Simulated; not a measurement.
Reaction (ligand exchange at a B–I bond): `BB(C)I` + H–F → `BB(C)F` + HI

Calculated with an electronic-structure code (gas phase, PBE0-D4/def2-TZVP geometries, no zero-point term in ΔE). CCSD(T)/CBS adds triple-zeta CCSD(T) − MP2 to the extrapolated MP2 energy (def2 sets, frozen cores). This one scheme is used for every species. DFT in def2-TZVPP. def2 core potentials past Kr. For I outer-core shells are correlated without core-valence functions, which leaves a few kJ/mol of doubt a bond. Close contacts that the SMILES don't draw, and that count in the energies: I···B 2.66 Å in `BB(C)I`.

```json
{"level": "LDA (SPW92)", "ΔE (kcal/mol)": "-6.1"}
{"level": "PBE0-D4", "ΔE (kcal/mol)": "-7.8"}
{"level": "PBE", "ΔE (kcal/mol)": "-7.8"}
{"level": "LC-ωPBE", "ΔE (kcal/mol)": "-13.9"}
{"level": "CCSD(T)/def2-TZVPP", "ΔE (kcal/mol)": "-10.5"}
{"level": "MP2/def2-QZVPP", "ΔE (kcal/mol)": "-5.6"}
{"level": "MP2/CBS(def2)", "ΔE (kcal/mol)": "-4.6"}
{"level": "CCSD/CBS(def2)", "ΔE (kcal/mol)": "-10.4"}
```

**Question.** What does CCSD(T)/CBS give? (An estimate is asked.)

**Answer.** The program gave: -8.2 kcal/mol. The listed levels differ from it by 2.1, 0.4, 0.4, -5.7, -2.3, 2.6, 3.6, -2.2 kcal/mol.

**Question.** What do rigid-rotor, harmonic-oscillator terms from PBE0-D4/def2-TZVP frequencies (298.15 K, 1 bar) make of the CCSD(T)/CBS value? (Estimate.)

**Answer.** The calculation gave: ΔZPE = -1.5 kcal/mol, ΔH = -9.9 kcal/mol, ΔS = 3 J/(mol·K), ΔG = -10.1 kcal/mol. Modes under 50 cm⁻¹ make the entropy rough.

Largest T1 diagnostic among the species: 0.012.

From PBE to PBE0 (25 % exact exchange), in def2-TZVPP and without D4, ΔE moves by −1.3 kcal/mol. The D4 term adds +2.6 kcal/mol with B3LYP and +1.3 kcal/mol with PBE0; it sums over pairs of atoms, weighted by their polarisabilities, and B3LYP, whose exchange is more repulsive, gets the larger term. In def2-TZVPP, CCSD(T) changes the Hartree–Fock value by +11.2 kcal/mol (the triples alone add +2.3 kcal/mol) and MP2 changes it by +14.7 kcal/mol.

B3LYP here is the variant with VWN-RPA as its local correlation; programs differ in this.

CCSD(T)/CBS has its own doubt, a few kJ/mol and more with outer-core shells, so smaller differences from it don't rank the levels.

Wall times of runs on species here (2 to 9 atoms): PBE0-D4/def2-TZVPP single point (4 runs), 0.15 to 2.2 s each; CCSD(T)/def2-QZVPP single point (2 runs), 0.75 to 2.6 s each; LC-wPBE/def2-TZVPP single point (2 runs), 1.9 to 2.1 s each; MP2/def2-QZVPP single point (2 runs), 14 to 16 s each; CCSD(T)/def2-TZVPP single point (4 runs), 0.25 to 44 s each; PBE0-D4/def2-TZVP vibrational analysis (4 runs), 1.2 s to 1.8 min each. They ran on 2 threads of AMD EPYC 7B13 or Intel Xeon 6975P-C (where recorded). Some hosts were shared, and the program was a development build.
